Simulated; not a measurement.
Isolated molecules relaxed with PBE0-D4/def2-TZVP; ΔE leaves out vibrations. CCSD(T)/CBS adds triple-zeta CCSD(T) − MP2 to the extrapolated MP2 energy (def2 sets, frozen cores). DFT in def2-TZVPP. B3LYP here is the variant with VWN-RPA as its local correlation; programs differ in this. For Ge, Se outer-core shells are correlated without core-valence functions, which leaves a few kJ/mol of doubt a bond. Scalar relativity is left out up to krypton. One conformer a species, not always the lowest.

Consider the redistribution: `C[B]([GeH3])[AlH][F]` + `P[SeH]` → `C[B]([GeH3])[SeH]` + `[F][AlH][PH2]`.

`C[B]([GeH3])[AlH][F]`:

Z-matrix (Å, degrees):
```
C
B 1 1.556
H 1 1.092 2 116.9
H 1 1.093 2 116.0 3 132.2
H 1 1.107 2 101.5 3 -114.3
Ge 2 2.075 1 117.6 3 -156.6
Al 2 2.126 1 125.3 3 26.8
H 6 1.543 2 113.4 1 -139.9
H 6 1.543 2 113.9 1 -15.9
H 6 1.545 2 107.4 1 103.0
F 7 1.658 2 117.4 1 -97.5
H 7 1.588 2 127.2 1 85.5
```

`P[SeH]`:

```xyz
5

P     0.424    0.731    0.151
Se   -0.877   -1.058   -0.326
H     1.605    0.246   -0.467
H     0.833    0.299    1.440
H    -1.985   -0.218   -0.798
```

`C[B]([GeH3])[SeH]`:

```xyz
11

C    -1.204    0.547   -0.707
B    -0.145    0.154    0.369
Ge    1.557   -0.912   -0.132
Se   -0.296    0.603    2.221
H    -1.574   -0.354   -1.211
H    -0.728    1.142   -1.496
H    -2.063    1.105   -0.328
H     2.471   -1.202    1.072
H     2.387   -0.142   -1.178
H     1.177   -2.263   -0.770
H    -1.582    1.323    2.160
```

`[F][AlH][PH2]`:

Z-matrix (Å, degrees):
```
Al
P 1 2.314
F 1 1.651 2 117.2
H 1 1.578 2 125.5 3 -176.0
H 2 1.422 1 91.6 3 -140.4
H 2 1.421 1 92.0 3 -46.0
```

| level | ΔE (kJ/mol) | difference from CCSD(T)/CBS |
| --- | --- | --- |
| PBE-D4 | -153.1 | 5.9 |
| r2SCAN-D4 | -159.9 | -0.9 |
| PBE0-D4 | -154.2 | 4.8 |
| B3LYP-D4 | -148.9 | 10.1 |
| ωB97X-V | -151.0 | 8.0 |
| ωB97M-V | -153.4 | 5.6 |
| B2PLYP | -155.5 | 3.5 |
| PBE | -151.5 | 7.5 |
| r2SCAN | -159.6 | -0.6 |
| PBE0 | -152.8 | 6.2 |
| B3LYP | -146.2 | 12.8 |
| HF/def2-TZVPP | -141.6 | 17.4 |
| MP2/def2-TZVPP | -170.5 | -11.5 |
| SCS-MP2/def2-TZVPP | -160.9 | -1.9 |
| CCSD/def2-TZVPP | -158.0 | 1.0 |
| CCSD(T)/def2-TZVPP | -161.8 | -2.8 |
| HF/def2-QZVPP | -140.1 | 18.9 |
| MP2/def2-QZVPP | -168.4 | -9.4 |
| SCS-MP2/def2-QZVPP | -159.1 | -0.1 |
| HF/CBS(def2) | -139.9 | 19.1 |
| MP2/CBS(def2) | -167.6 | -8.6 |
| CCSD/CBS(def2) | -155.1 | 3.9 |
| CCSD(T)/CBS | -159.0 | 0 |

Largest T1 diagnostic among the species: 0.014.

In def2-TZVPP, CCSD(T) changes the Hartree–Fock value by −20.3 kJ/mol (the triples alone add −3.9 kJ/mol) and MP2 changes it by −29.0 kJ/mol.

CCSD(T)/CBS has its own doubt, a few kJ/mol and more with outer-core shells, so smaller differences from it don't rank the levels.

Wall times of runs on species here (5 to 12 atoms): PBE-D4/def2-TZVPP single point (4 runs), 1.4 to 3.9 s each; B97M-V/def2-TZVPP single point (3 runs), 4.2 to 15 s each; r2SCAN-D4/def2-TZVPP single point (4 runs), 2.4 to 9 s each; wB97M-V/def2-TZVPP single point (4 runs), 5.5 to 20 s each; PBE0-D4/def2-TZVP relaxation (4 runs), 11 to 72 s each; CCSD(T)/def2-TZVPP single point (4 runs), 9.5 s to 6.9 min each. They ran on 2 to 4 threads of various Arm Neoverse and Intel Xeon processors. The hosts were shared, and the program was a development build.
